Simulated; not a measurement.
A set of 12 reactions (ligand exchange), with CCSD(T)/CBS values in kJ/mol:

```tsv
reaction	ΔE
`[CH3][GeH3]` + `OBF` → `FB[O][GeH3]` + CH₄	-42.0
`[CH3][Nb]([F])(=[S])[Cl]` + H–F → `[CH3][Nb]([F])([F])=[S]` + HCl	2.1
`C[CH2][Zn][Cl]` + HCl → `[Cl][Zn][Cl]` + `CC`	-150.0
`C[NH][GaH][SH]` + HCl → `[SH][GaH][Cl]` + CH₃NH₂	-74.5
`O[Si](O)(O)O[SiH2]F` + H₂S → `O[Si](O)(O)S` + `O[SiH2]F`	72.5
`[GeH3][Al]1[CH2][SiH2]1` + `NCS` → `SC[NH][GeH3]` + `[CH2]1[AlH][SiH2]1`	29.5
`BO[SiH](C)F` + `[OH][AlH2]` → `C[SiH](F)[O][AlH2]` + `BO`	-31.3
`C#[C][Al]([CH3])[CH3]` + CH₃NH₂ → `C#[C][Al]([CH3])[NH]C` + CH₄	-103.4
`C=C[SiH2][SiH2]Cl` + `C[SiH2]N` → `C[SiH2]N[SiH2]Cl` + `C=C[SiH3]`	-77.5
`B[Si](Cl)(Cl)Cl` + `N[SiH]([SiH3])S` → `BN[SiH]([SiH3])S` + `Cl[SiH](Cl)Cl`	-162.2
`[SiH3][SiH2][SiH2][GeH3]` + `N[SiH](O)O` → `O[SiH](O)[NH][GeH3]` + `[SiH3][SiH2][SiH3]`	15.1
`C[CH]([SiH3])[GeH3]` + `[OH][SnH3]` → `[SiH3][O][SnH3]` + `C[CH2][GeH3]`	-106.5
```

Gas-phase electronic energies from the program, PBE0-D4/def2-TZVP geometries. CBS: MP2 limit from def2 TZ/QZ plus the TZ coupled-cluster correction, frozen cores. This one scheme is used for every species. DFT in def2-TZVPP. B3LYP here is the variant with VWN-RPA as its local correlation; programs differ in this. def2 core potentials past Kr. For Ga, Ge, Nb, Sn outer-core shells are correlated without core-valence functions, which leaves a few kJ/mol of doubt a bond. Scalar relativity is left out up to krypton. Each species was taken in one conformer, which may not be the lowest.

Q: Give the mean, mean absolute and largest difference (level minus CCSD(T)/CBS, kJ/mol) for: PBE-D4, PBE0-D4, ωB97X-V, PBE, r2SCAN, B3LYP, HF/def2-TZVPP, SCS-MP2/def2-TZVPP, CCSD/def2-TZVPP, CCSD(T)/def2-TZVPP, HF/def2-QZVPP, MP2/def2-QZVPP, HF/CBS(def2), CCSD/CBS(def2). (Best estimate.)

A: the program gave:
```
             level   mean  mean absolute  largest
            PBE-D4    4.6           10.3     19.1
           PBE0-D4    2.6            7.1     13.3
           ωB97X-V   -2.8            4.1    -19.0
               PBE    4.1           11.3     20.6
            r2SCAN   -1.0            4.6    -14.7
             B3LYP   -2.5            5.0    -18.1
     HF/def2-TZVPP  -11.9           16.1    -36.8
SCS-MP2/def2-TZVPP   -3.7            5.7    -11.8
   CCSD/def2-TZVPP   -1.8            3.5     -7.5
CCSD(T)/def2-TZVPP   -0.7            2.8      8.5
     HF/def2-QZVPP  -12.5           17.1    -40.9
    MP2/def2-QZVPP   -1.1            4.5     14.7
      HF/CBS(def2)  -12.6           17.2    -41.5
    CCSD/CBS(def2)   -1.1            2.2     -5.4
```

The largest T1 diagnostic in the set is 0.023, for `[CH3][Nb]([F])([F])=[S]` (customary mark 0.02).

CCSD(T)/CBS is a level of theory with its own doubt, and the functionals carry their triple-zeta basis error, so these figures describe this set and don't rank the functionals.

Wall times of runs on species here (2 to 14 atoms): PBE-D4/def2-TZVPP single point (44 runs), 0.2 to 14 s each on 2 to 8 threads, plus one NVIDIA H100 GPU for 3 of the runs; PBE0-D4/def2-TZVPP single point (44 runs), 0.15 to 20 s each on 2 to 8 threads, plus one NVIDIA H100 GPU for 3 of the runs; CCSD(T)/def2-QZVPP single point (13 runs), 0.75 s to 4.8 min each on 2 to 4 threads, plus one NVIDIA H100 GPU for 4 of the runs; MP2/def2-QZVPP single point (29 runs), 4.8 to 40 s each on 2 to 8 threads, plus one NVIDIA H100 GPU for 3 of the runs; CCSD(T)/def2-TZVPP single point (42 runs), 0.25 s to 21 min each on 2 to 8 threads, plus one NVIDIA H100 GPU for 5 of the runs; PBE0-D4/def2-TZVP vibrational analysis (35 runs), 1.2 s to 4.1 min each on 2 to 8 threads. They ran on various AMD EPYC, Arm Neoverse and Intel Xeon processors (where recorded). Some hosts and some GPUs were shared, so the times are rough. The program was a development build.
